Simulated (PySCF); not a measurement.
## Unknown compound

Molecular formula: C$_{5}$H$_{4}$FN. Simulated spectra:

$^{1}$H NMR (300 MHz, computed): δ 8.89 (m, 2H), 7.11 (m, 2H).

$^{13}$C{$^{1}$H} NMR (computed): δ 179.0 (C), 160.6 (CH), 116.3 (CH).

Calculated, not measured (PySCF 2.14): geometry: PBE0-D3(BJ)/def2-TZVP, shielding tensors at B97-2/pcSseg-2 (GIAO). Fast rotation and ring inversion assumed for equivalent nuclei, isolated molecule, one computed conformer, non-relativistic Hamiltonian.

References, each an isolated molecule treated in the same way: $^{1}$H (σ = 31.64 ppm), $^{13}$C (σ = 185.38 ppm) vs TMS.

Choose the structure that fits.
A. Fc1cccnc1
B. Fc1ccncc1
C. Fc1ccccn1

## Answers

B. 

Rings plus π bonds: 4 (1 ring in the answer). 3 carbon signals for 5 carbons: some carbons are equivalent by symmetry or fast rotation. Carbon types of the structure: 1 × C, 4 × CH, which accounts for all hydrogens. δC 179.0: aromatic carbon bearing fluorine; an ipso carbon deshielded by its heteroatom. δC 160.6: aromatic CH next to a ring nitrogen; the adjacent pyridine-type nitrogen withdraws density from it. δC 116.3: aromatic CH. δH 8.89: hydrogen on an aromatic CH next to a ring nitrogen; ring current plus the neighbouring ring nitrogen. δH 7.11: hydrogen on an aromatic CH; it sits in the deshielding region of the aromatic ring current.

The others: Fc1cccnc1 would give 5 carbon signals, not 3; Fc1ccccn1 would give 5 carbon signals, not 3.

Splittings by $^{19}$F in the carbon and heteronuclear signals aren't shown, as no couplings were computed. Shifts are as computed. Against solution values, carbons near 30 ppm lie about +3 ppm off and those near 130 ppm about +7 ppm. Of 1211 compounds with measured shifts, 218 miss one by over three times the rms of a fit or turn the order of signals round; such compounds aren't used in these exercises. Multiplicities follow the n + 1 count of equivalent neighbours, as no J values were calculated; m marks all less simple cases, F and P coupling included.

Run times: 3 timed runs behind this (B97-2/pcSseg-2 NMR shielding; inputs of 11 atoms) took 26 to 96 s of wall time each, on 1 to 2 threads of various Arm Neoverse and Intel Xeon processors. The hosts were shared with other jobs, which can slow a run.
